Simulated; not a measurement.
A made-up structure of CH$_{3}$NSi$_{2}$, singlet:

```
7
angstrom
N -2.3449 1.0792 -0.0958
Si -0.7465 0.3208 -0.1364
C 0.8223 -0.1677 1.0125
Si 1.3665 -0.8041 -0.7579
H -3.0514 1.2238 -0.9632
H 1.1714 -0.0818 2.1720
H 2.7825 -1.5702 -1.2312
```

It is relaxed with PBE-D4/def2-SVP and then PBE0-D4/def2-TZVP. Atoms count as bonded within 1.22 times the sum of their covalent radii (H–H: 0.88 Å). The end point is not checked to be a true minimum.

Task: Does its bonding change? (Judge from chemistry; the calculation decides.)

Result: The calculation gives: No: no bond forms or breaks.

Where it ends: The first stage lowers the energy by 1.64 eV in 6 steps. It ends as CH₃NSi₂ ([NH][Si]1[CH][SiH]1):
N1  (-2.094, 0.964, -0.086)
Si2  (-0.667, 0.286, -0.122)
C3  (0.734, -0.150, 0.904)
Si4  (1.220, -0.718, -0.677)
H5  (-2.724, 1.093, -0.860)
H6  (1.046, -0.073, 1.939)
H7  (2.484, -1.402, -1.099)
(Å)

Labels in which every atom is bracketed show which atoms are joined, not bond orders.

For scale, one of the runs: PBE0-D4/def2-TZVP relaxation, 154 basis functions, launched by `dft run in.yaml --threads 2 --pin off --events-out ev --progress --plain --max-ram 4352MiB`. Hardware: 2 CPU threads of an Arm Neoverse V1, shared host. Wall time about 29 s.
